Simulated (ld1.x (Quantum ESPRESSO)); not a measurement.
Varying the PAW potential for Es (Z = 99)

Base potential:

Es (Z = 99), PAW, made with ld1.x (Quantum ESPRESSO) 7.5 (BLYP, scalar-relativistic). Core [Xe] 4f14 5d10, reference 5f10.5 6s2 6p6 6d0.5 7s2 7p0. Waves: 6s (bound): rcut 1.85, rcutus 2.00 bohr; 7s (bound): rcut 1.85, rcutus 2.00 bohr; 6p (bound): rcut 2.45, rcutus 2.80 bohr; 7p (bound, empty): rcut 2.45, rcutus 2.80 bohr; 6d (bound): rcut 3.70, rcutus 4.65 bohr; 6d channel at 2.7 Ry: rcut 3.70, rcutus 4.65 bohr; 5f (bound): rcut 0.80, rcutus 1.05 bohr; 5f channel at 3.2 Ry: rcut 0.80, rcutus 1.05 bohr. Local part: all-electron potential smoothed inside 4.30 bohr (lloc = -1). Core correction: a·sin(br)/r model core inside 0.95 bohr. Augmentation charge: PSQ, inside the norm-conserving radii.

All-electron outer shells of the reference configuration (BLYP, scalar-relativistic, ld1.x):

```
shell  level (eV)  outermost node (bohr)  outermost maximum (bohr)
   5p     -274.74                   0.36                      0.62
   5d     -133.97                   0.38                      0.69
   6s      -60.07                   0.67                      1.15
   6p      -25.98                   0.77                      1.41
   5f       -6.58                   0.38                      0.84
   7s       -4.37                   1.52                      3.13
   6d       -1.10                   0.92                      2.29
   7p       -0.93                   2.00                      4.98
```

Cutoffs, loose and tight: the cutoffs (Ry, on a coarse ladder) from which the occupation-weighted sum of valence levels, in a spherical-Bessel basis at the reference potential, stays within 10 and 1 mRy of its value at 400 Ry. They do not see the model core or the augmentation charge, which bear on the density cutoff. Test errors are all-electron minus pseudo excitation energies from the reference, over the configurations 5f11 6s2 6p6 6d0 7s2 7p0; 5f11 6s2 6p6 6d0 7s1 7p0; 5f11 6s2 6p6 6d0 7s0 7p0; 5f11 6s2 6p6 6d0 7s0 7p2; 5f11 6s2 6p6 6d0 7s1.5 7p0; 5f9 6s2 6p6 6d0 7s0 7p0; 5f11 6s2 6p6 6d1 7s0 7p0. A dash means not determined; rows that change the core or the reference have their own tests.

```tsv
change	outcome	cutoff, loose	cutoff, tight	bound ghosts	largest test error (meV)
base	generated	180 Ry	300 Ry	none	test run stopped at test 2 of 7 (negative rho), 1 before it not solved
waves 6s (bound): rcut 1.38, rcutus 1.46 bohr; 7s (bound): rcut 1.38, rcutus 1.46 bohr	generated	180 Ry	300 Ry	none	test run stopped at test 2 of 7 (negative rho), 1 before it not solved
waves 6d (bound): rcut 3.70, rcutus 5.04 bohr; 6d channel at 2.7 Ry: rcut 3.70, rcutus 5.04 bohr	generated	180 Ry	300 Ry	none	test run stopped at test 2 of 7 (negative rho), 1 before it not solved
all radii but the core radius scaled by about 1.33 (s 2.66, p 3.72, d 6.18, f 1.40 bohr, rcut 2.46/3.26/4.92/1.06); local potential all-electron potential smoothed inside 5.72 bohr (lloc = -1)	failed: compute_chi: phi_in too large before r_c	–	–	–	–
waves 6p (bound): rcut 2.45, rcutus 3.78 bohr; 7p (bound): rcut 2.45, rcutus 3.78 bohr	generated	180 Ry	300 Ry	none	test run stopped at test 1 of 7 (negative rho)
reference 5f11 6s2 6p6 6d1 7s1 7p0	generated	180 Ry	300 Ry	none	test run stopped at test 1 of 7 (negative rho)
local potential all-electron potential smoothed inside 4.46 bohr (lloc = -1)	generated	180 Ry	300 Ry	none	test run stopped at test 1 of 7 (negative rho)
functional LDA (PZ)	generated	180 Ry	300 Ry	none	test run stopped at test 1 of 9 (negative rho)
core correction a·sin(br)/r model core inside 0.40 bohr	generated	180 Ry	300 Ry	none	test run stopped at test 1 of 7 (negative rho)
```

Q: What comes out with this change to the base: waves 5f (bound): rcut 0.74, rcutus 0.78 bohr; 5f channel at 3.2 Ry: rcut 0.74, rcutus 0.78 bohr?

A: outcome: generated; cutoff, loose: 230 Ry; cutoff, tight: over 300 Ry; bound ghosts: none; largest test error (meV): test run stopped at test 1 of 7 (negative rho).

Q: What comes out with this change to the base: augmentation BESSEL, radius 0.75 bohr?

A: outcome: failed: new_paw_hamiltonian: negative rho. Cause: the pseudo-density turned negative during the self-consistent test, most likely because a state had been found with a wrong node count and its wave set to zero before.

Q: What comes out with this change to the base: type ultrasoft; local potential all-electron potential smoothed inside 1.15 bohr (lloc = -1); augmentation PSQ, radius 0.60 bohr?

A: outcome: failed: chargeps: negative rho. Cause: the spherical valence density built from the smooth waves and the augmentation charge turned negative at some radius.

Timing: 12 timed runs behind this (3 unconverged or failed) lasted 0.13 to 4 s of wall time each (median 1.5 s), on one thread (processor not recorded).
